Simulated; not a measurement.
One start relaxed at several levels (unnamed code in def2-TZVP with def2 ECPs; correlated levels with the program's default frozen cores; r2SCANh unrestricted, CAM-B3LYP unrestricted, MP2 restricted, CCSD(T) restricted): AgF, multiplicity 1.

```xyz
2

Ag    -0.5241    -0.4456    -0.6873
F      0.5241     0.4456     0.6873
```
Charge 0, spin multiplicity 1.

MP2 started from a stationary point reached with r2SCANh/def2-TZVP with def2 ECPs; CCSD(T) started from a stationary point reached with r2SCANh/def2-TZVP with def2 ECPs. Bonds are judged by distance (1.2 times the sum of covalent radii, 1.32 for bridging hydrogen, 1.5 where pieces are held stiffly; atoms across a flat four-ring of two O, N, S or halogen bridges, and doubly bridged s-block atoms, are not joined).

```
level      first stationary point  lowering from it (kcal/mol)  final structure  point group  Ag–F bonds (Å)  lowest mode (cm⁻¹)  rough cost (core-s, shared machine)
---------  ----------------------  ---------------------------  ---------------  -----------  --------------  ------------------  -----------------------------------
r2SCANh                   minimum                          0.0       same bonds          C∞v           1.976                 508                                   40
CAM-B3LYP                 minimum                          0.0       same bonds          C∞v           1.983                 512                                   20
MP2                       minimum                          0.0       same bonds          C∞v           1.976                 514        20 (from a pre-relaxed start)
CCSD(T)                   minimum                          0.0       same bonds          C∞v           1.987                 505       400 (from a pre-relaxed start)
```

No other multiplicity that converged ends lower. Spin–orbit coupling is left out, which matters for heavy atoms.
r2SCANh, CAM-B3LYP: At the end point <S²> = 0.00.
CCSD(T): Frozen orbitals beyond the core potentials: 1.
